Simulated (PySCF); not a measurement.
GeO, neutral, multiplicity 1. Atoms are numbered in the order given.

```xyz
2

Ge     0.0000     0.0000    -0.3258
O      0.0000     0.0000     1.3031
```

Coordinates come from a r2SCAN-D4/def2-TZVPD optimisation.

Method: M06-2X/def2-TZVPD run with PySCF.

ESP charges are fitted to the potential on shells at 1.4 to 2.0 van der Waals radii. Atomic charges (e):

```json
[
 {"atom": "Ge1", "IAO": "0.76", "ESP fit": "…", "meta-Löwdin": "0.73"},
 {"atom": "O2", "IAO": "-0.76", "ESP fit": "…", "meta-Löwdin": "-0.73"}
]
```

Task: Some entries are withheld; supply them. (Estimate from the structure and the level; the computed values follow.)

Result: 
- Ge1, ESP fit: 0.52
- O2, ESP fit: -0.52
